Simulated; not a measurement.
Results at the PBE0-D4/def2-TZVP geometry: size of the dipole moment (B3LYP/def2-TZVPP) 2.63 D; LUMO energy (PBE0/def2-TZVPP) -2.13 eV; HOMO–LUMO gap (PBE0/def2-TZVPP) 5.57 eV.

Each molecule was computed in one conformer, which needn't be the lowest.

(1) Which molecule gave them?
A. `BC(C=O)[SiH2]Cl`
B. `O[SiH]1C=N[SiH2]1`
C. `C=C[SiH2]B(O)Cl`
D. `FC[SiH2]CS`

## Answers

(1) A. The others give `FC[SiH2]CS`: 1.75, 0.02, 6.93; `O[SiH]1C=N[SiH2]1`: 1.70, -1.39, 5.40; `C=C[SiH2]B(O)Cl`: 1.99, -1.14, 6.86.

B3LYP here is the variant with VWN-RPA as its local correlation; programs differ in this.

Wall times of runs on species here: PBE0-D4/def2-TZVP relaxation (4 runs), 24 to 85 s each. They ran on 4 threads of Arm Neoverse V1 or Arm Neoverse V2. Shared hosts; development build.
